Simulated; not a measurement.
Reactions of H₄O₃Si, SMILES `O[SiH](O)O`.

Calculated with an electronic-structure code (gas phase, PBE0-D4/def2-TZVP geometries, no zero-point term in ΔE). CCSD(T)/CBS is the MP2 limit (def2-TZVPP, def2-QZVPP) plus CCSD(T) − MP2 in def2-TZVPP, frozen cores. This one scheme is used for every species, atoms too. Functionals use def2-TZVPP. No spin–orbit coupling; open shells (•) take unrestricted orbitals. def2 core potentials past Kr. For Ge, In outer-core shells are correlated without core-valence functions, so the limit isn't a true one: a few kJ/mol of doubt a bond, and 10 to 20 or more in all where bonds break to atoms. Scalar relativity is left out up to krypton. Each species was taken in one conformer, which may not be the lowest.

```
                                                                                  reaction  CCSD(T)/CBS(def2) (kJ/mol)
         `O[SiH](O)O` + `F[Si](F)(F)[Si](F)(F)F` → `O[SiH](O)[Si](F)(F)F` + `O[Si](F)(F)F`                          -2
                                               `O[SiH](O)O` + CH₃NH₂ → `CN[SiH](O)O` + H₂O                          43
                     `O[SiH](O)O` + `[OH][GeH2][NH]CF` → `[OH][GeH2][NH][SiH](O)O` + `OCF`                          46
                                                          `O[SiH](O)O` → H• + `O[Si](O)O`•                         434
                                            `O[SiH](O)O` + `[OH]`• → `[O][SiH](O)O`• + H₂O                           ?
                                `O[SiH](O)O` + `[NH2][GeH3]` → `O[SiH](O)[NH][GeH3]` + H₂O                          31
`O[SiH](O)O` + `C[N](C)[In]([OH])[O][SiH3]` → `CN(C)[SiH](O)O` + `[OH][In]([OH])[O][SiH3]`                          34
                               `O[SiH](O)O` + `C=CBC[SiH3]` → `C=C[SiH](O)O` + `OBC[SiH3]`                          -7
                                                            `O[SiH](O)O` → `OO` + `O[SiH]`                           ?
                                                       `O[SiH](O)O` → H• + `[O][SiH](O)O`•                           ?
```

Fill in the missing values. (Estimate.)

Computed: `O[SiH](O)O` + `[OH]`• → `[O][SiH](O)O`• + H₂O: +14.5 kJ/mol; `O[SiH](O)O` → `OO` + `O[SiH]`: +763.3 kJ/mol; `O[SiH](O)O` → H• + `[O][SiH](O)O`•: +544.0 kJ/mol.

Largest T1 diagnostic: 0.016, for `[OH][In]([OH])[O][SiH3]`.

Wall-clock times of runs on species here (2 to 17 atoms): PBE0-D4/def2-TZVPP single point (23 runs), 0.2 to 15 s each on 2 to 4 threads, plus one NVIDIA H100 GPU for 5 of the runs; MP2/def2-QZVPP single point (19 runs), 3.6 to 70 s each on 2 to 4 threads, plus one NVIDIA H100 GPU for 6 of the runs; CCSD(T)/def2-TZVPP single point (23 runs), 0.3 s to 5.5 min each on 2 to 4 threads, plus one NVIDIA H100 GPU for 6 of the runs; PBE0-D4/def2-TZVP vibrational analysis (16 runs), 0.8 s to 3.4 min each on 2 to 4 threads, plus one NVIDIA H100 GPU for one of the runs. They ran on various AMD EPYC, Arm Neoverse and Intel Xeon processors (where recorded). Some hosts and some GPUs were shared, and the program was a development build.
